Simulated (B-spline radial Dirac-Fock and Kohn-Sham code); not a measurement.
# Magnetic form factor of the 5f shell of Np

System: the Np atom, [Rn] 5f4 6d1 7s2.

The computed values come from a B-spline atomic structure program: relativistic Hartree-Fock (Dirac-Fock) wave functions, averaged over the configuration. ⟨j_K⟩ is the integral of the 5f radial density with the spherical Bessel function j_K(4πsr), s = sin θ/λ.

```csv
s (Å⁻¹),⟨j0⟩,⟨j2⟩,⟨j4⟩,⟨j6⟩
0,1.0000,0.0000,0.0000,0.0000
0.05,0.9587,0.0163,0.0001,0.0000
0.1,0.8473,0.0583,0.0020,0.0001
0.15,0.6955,0.1101,0.0080,0.0005
0.2,0.5336,0.1569,0.0192,0.0020
0.25,0.3838,0.1901,0.0344,0.0051
0.3,0.2577,0.2070,0.0514,0.0099
0.35,0.1589,0.2091,0.0679,0.0162
0.4,0.0863,0.1995,0.0822,0.0236
0.45,0.0364,0.1818,0.0932,0.0314
0.5,0.0046,0.1595,0.1004,0.0391
0.6,-0.0215,0.1112,0.1041,0.0523
0.7,-0.0200,0.0682,0.0967,0.0608
0.8,-0.0083,0.0360,0.0825,0.0643
0.9,0.0042,0.0147,0.0658,0.0632
1,0.0138,0.0026,0.0493,0.0588
1.1,0.0195,-0.0029,0.0347,0.0522
1.2,0.0217,-0.0041,0.0228,0.0445
1.4,0.0192,-0.0004,0.0072,0.0292
1.6,0.0130,0.0049,0.0003,0.0166
```

Radial moments of the shell: ⟨r²⟩ = 2.306, ⟨r⁴⟩ = 11.82, ⟨r⁶⟩ = 128.8 in powers of bohr.
